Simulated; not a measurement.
All-electron atom: Sb3+ in [Kr] 4d8 5s2 5d2 (not the ground configuration).

Calculated with a radial shooting solver on a logarithmic mesh with Libxc functionals: scalar-relativistic Kohn-Sham, PBE, spin-polarised, spherical densities, finite nucleus; open shells are filled with parallel spins first (spin-orbit coupling, left out, can overturn this in heavy ions); Fermi nuclear charge, rms radius 4.6802 fm.

Energy parts (eV):
| part | energy |
|---|---|
| total | -176211.070 |
| kinetic | 184299.791 |
| electron-nucleus | -423804.772 |
| Hartree | 67870.070 |
| exchange-correlation | -4576.157 |

Orbitals (lengths in bohr, moments of r in powers of bohr; r(max) is where P^2 peaks):
orbital  occ.  eigenvalue (eV)   r(max)      <r>
1s up       1        -30357.73  0.01835  0.02842
1s down     1        -30357.72  0.01835  0.02842
2s up       1        -4666.033   0.1037   0.1226
2s down     1        -4665.334   0.1037   0.1226
2p up       3        -4194.578  0.08305   0.1071
2p down     3        -4194.042  0.08305   0.1071
3s up       1        -957.5324   0.2998   0.3304
3s down     1        -957.1988   0.2999   0.3304
3p up       3        -803.8820   0.2933   0.3286
3p down     3        -803.4983   0.2934   0.3286
3d up       5        -569.6072   0.2441   0.3052
3d down     5        -569.0013   0.2442   0.3052
4s up       1        -200.1182   0.7199   0.7823
4s down     1        -197.8985   0.7194   0.7823
4p up       3        -152.3735   0.7574   0.8370
4p down     3        -150.1608   0.7570   0.8375
4d up       5         -82.0660   0.8294   0.9697
4d down     3         -79.9421   0.8296   0.9719
5s up       1         -48.3847    1.712    1.881
5s down     1         -46.6643    1.707    1.872
5p up       0         -36.7817    1.945    2.150
5p down     0         -34.9303    1.930    2.140
5d up       2         -21.6759    2.560    2.848
5d down     0         -19.6966    2.567    2.861
6s up       0         -18.9940    3.702    3.850
4f up       0         -17.8792    1.404    2.053
4f down     0         -15.9872    1.427    2.054

The highest occupied level is 5d up at -21.676 eV. The configuration is held as typed, so some empty levels lie below it. The density falls to 0.001 e/bohr^3 at r = 4.30 bohr. Summed over all electrons, <r^2> = 43.30 bohr^2, which gives a Langevin (diamagnetic) susceptibility term of -34.3 x 10^-6 cm^3/mol. The spin density at the nucleus is -3.313 e/bohr^3 (1s -0.111, 2s -1.680, 3s 0.363, 4s -0.626, 5s -1.259). Spin moment in Bohr magnetons: 4.

Timing: the run behind this needed 0.25 s of wall time on one thread (processor not recorded).
